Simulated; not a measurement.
`F[Si](Cl)(Cl)I` + CH₃OH → `CO[Si](F)(Cl)Cl` + HI at 600 K and 1 bar (ligand exchange at the Si–I bond).

Isolated molecules relaxed with PBE0-D4/def2-TZVP; ΔE leaves out vibrations. CCSD(T)/CBS is the MP2 limit (def2-TZVPP, def2-QZVPP) plus CCSD(T) − MP2 in def2-TZVPP, frozen cores. This one scheme is used for every species. Elements past krypton have def2 core potentials. For I outer-core shells are correlated without core-valence functions, which leaves a few kJ/mol of doubt a bond. One conformer a species, not always the lowest.

```tsv
species	CCSD(T)/CBS energy (Eh)	H − E (kJ/mol)	S (J/(mol·K))
`F[Si](Cl)(Cl)I`	-1606.08071	69.2	428.8
CH₃OH	-115.61712	163.6	277.3
`CO[Si](F)(Cl)Cl`	-1423.67729	193.8	470.9
HI	-298.03592	31.6	227.0
```

H − E and S are ideal-gas, rigid-rotor, harmonic terms from PBE0-D4/def2-TZVP, for one conformer and one mirror image of each species. 1 Eh = 2625.50 kJ/mol, R = 8.31446 J/(mol·K).

By hand: ΔE, ΔH, ΔS and ΔG.

ΔE = (-1423.67729) + (-298.03592) − (-1606.08071) − (-115.61712) = -0.01538 Eh = -40.4 kJ/mol. Δ(H − E) = 193.8 + 31.6 − 69.2 − 163.6 = -7.4, so ΔH = -47.8 kJ/mol. ΔS = 470.9 + 227.0 − 428.8 − 277.3 = -8.2 J/(mol·K). ΔG = -47.8 − 600 × (-8.2)/1000 = -42.9 kJ/mol.

By hand: the equilibrium constant, and the temperature at which ΔG would vanish if ΔH and ΔS stayed fixed.

log₁₀ K = −ΔG/(RT ln 10) = 3.7. ΔG = 0 at ΔH/ΔS = 5829 K, far beyond where these terms or the molecules hold.

The number of gas molecules stays the same, so ΔS is small and ΔH decides. A doubt of 5 kJ/mol in ΔE shifts log₁₀ K by 0.4 here. Other conformers and mirror images would add mixing entropy, several J/(mol·K) or more a flexible species. Modes under 60 cm⁻¹, often nearly free rotors, make the harmonic entropy too high. These are equilibria of isolated gas molecules and say nothing of rates. Largest T1 diagnostic: 0.010 (customary marks: 0.02 for closed shells, 0.045 for open ones).

Wall times of runs on species here (2 to 9 atoms): PBE0-D4/def2-TZVPP single point (4 runs), 0.35 to 3.1 s each; PBE0-D4/def2-TZVP relaxation (4 runs), 2 to 23 s each; CCSD(T)/def2-TZVPP single point (4 runs), 0.8 to 73 s each; PBE0-D4/def2-TZVP vibrational analysis (4 runs), 3.6 s to 1.7 min each. They ran on 2 to 4 threads of Intel Xeon at 2.8 GHz (where recorded). Some hosts were shared, so the times are rough. The program was a development build.
